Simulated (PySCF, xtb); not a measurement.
Al(Me)(OH)2(PH3) (CH8AlO2P), SMILES P.[OH][Al]([OH])[CH3] (of its parts, which are bonded in the computed structure), neutral, multiplicity 1. Other conformers were not sampled.

Harmonic wavenumbers (cm⁻¹) from GFN2-xTB (xtb 6.7.1) at its own minimum, in rising order: 51, 60, 84, 128, 150, 172, 206, 218, 241, 263, 296, 368, 407, 444, 566, 583, 616, 781, 901, 1079, 1115, 1128, 1332, 1481, 1488, 2304, 2376, 2397, 2962, 2968, 2982, 3791, 3813.

Q: What does r2SCAN-D4/def2-SVP (PySCF) give at its own minimum? (The exact figures need the calculation; the answer reports its results.)

A: 72, 82, 106, 133, 168, 181, 212, 243, 257, 306, 336, 380, 534, 585, 612, 641, 666, 806, 881, 984, 1105, 1113, 1203, 1428, 1431, 2414, 2462, 2476, 3015, 3110, 3117, 3913, 3942. Paired by order, the mean absolute difference is 58 cm⁻¹ and the zero-point energies are 54.0 and 55.6 kcal/mol.
